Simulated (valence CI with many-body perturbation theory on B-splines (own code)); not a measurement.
# Questions on Lr97+

Level of theory: relativistic CI+MBPT: four valence electrons over a frozen Dirac-Fock core [He], a basis of 9 s, 9 p, 8 d, 6 f, 3 g, 1 h functions for each j, with the one-electron correlation potential Σ1 (screened to all orders), the two-electron term Σ2, the three-electron term Σ3, Breit, model QED; selected single and double excitations, second order for the rest, scaled by the run's own slope (own B-spline code, finite nucleus).

No measured spectrum was set against this ion. As an estimate, large intervals hold to a few tenths of a per cent, small ones and those within an open d or f shell to about a per cent.

Levels are named by their leading jj configuration (3d3/2^4 stands for four electrons in 3d with j = 3/2), which in mixed levels can hold well under half, so a name can repeat and another be missing.

Rates and lifetimes use the calculated energies. Strong lines usually hold to 10 to 20 %, long lifetimes can be off by a factor of two.

Q: What is the ground level?

A: (2s^2 2p1/2^2) J=0, composition 67 % 2s2.2p2 3P + 33 % 2s2.2p2 1S.

Q: What are the static dipole polarisabilities of the lowest levels?

A: (2s^2 2p1/2^2) J=0 8.49e-06 bohr³, of which the core gives 3.81e-08.

Q: Name the longest-lived excited levels whose lifetime is computed, and their main decay.

A: (2s^2 2p1/2 2p3/2) J=2 at 57330 × 10³ cm⁻¹ lives 21.6 ps, mostly by E2 to (2s^2 2p1/2^2) J=0; (2s 2p1/2^2 2p3/2) J=2 at 61494 × 10³ cm⁻¹ lives 12.1 ps, mostly by E1 to (2s^2 2p1/2 2p3/2) J=1.

Q: How well does LS coupling describe the low levels?

A: Among the lowest 20 levels the leading LS term, summed over configurations, holds 69 % on average. For single configurations the figures are 69 % in LS and 100 % in jj coupling. Terms mix most in the J = 1 level at 62652 × 10³ cm⁻¹, where the leading one holds 32 %.

Q: Among levels below 220910 × 10³ cm⁻¹, which E1 lines absorb most strongly from the ground level?

A: to (2s^2 2p1/2 3d3/2) J=1 at 0.04708 nm, f = 0.865; to (2s 2p1/2^2 2p3/2) J=1 at 0.1596 nm, f = 0.510; to (2s 2p1/2^2 3p1/2) J=1 at 0.05042 nm, f = 0.281.

Run time: the calculation behind this needed 19 s on one thread of Arm Neoverse V1. The host was shared, so the time is rough.
